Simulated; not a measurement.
The einsteinium ion Es2+, configuration [Rn] 5f11. Calculated with a radial shooting solver on a logarithmic mesh with Libxc functionals: scalar-relativistic Kohn-Sham, PBE, spin-polarised, spherical densities, finite nucleus; open shells are filled with parallel spins first (spin-orbit coupling, left out, can overturn this in heavy ions); Fermi nuclear charge, rms radius 5.85 fm (estimated from 0.836 A^(1/3) + 0.57 fm).

Normalised radial functions P(r) = r R(r), r in bohr:

r	5d down	5f up	5f down
0.002194	0.0003	0.0000	0.0000
0.003406	0.0010	0.0000	0.0000
0.005289	0.0031	0.0000	0.0000
0.008213	0.0096	0.0001	0.0001
0.01275	0.0284	0.0005	0.0005
0.0198	0.0784	0.0023	0.0023
0.03074	0.1924	0.0101	0.0100
0.04774	0.3872	0.0387	0.0384
0.07412	0.5469	0.1243	0.1233
0.1151	0.3171	0.3071	0.3046
0.1787	-0.4378	0.5093	0.5051
0.2775	-0.7071	0.4036	0.3999
0.4308	0.4197	-0.2356	-0.2346
0.6689	1.3470	-0.9072	-0.8993
1.039	0.8295	-0.9481	-0.9399
1.613	0.1821	-0.5684	-0.5732
2.504	0.0125	-0.2259	-0.2385
3.888	0.0002	-0.0559	-0.0642

5d down: eigenvalue -144.98 eV, 2 radial nodes at r = 0.141, 0.379 bohr, <r> = 0.758 bohr, 90 % of the charge inside 1.10 bohr. 5f up: eigenvalue -19.809 eV, 1 radial node at r = 0.377 bohr, <r> = 1.13 bohr, 90 % of the charge inside 1.83 bohr. 5f down: eigenvalue -18.105 eV, 1 radial node at r = 0.377 bohr, <r> = 1.15 bohr, 90 % of the charge inside 1.88 bohr.

Cost: the calculation behind this took 0.31 s of wall time on one thread (processor not recorded).
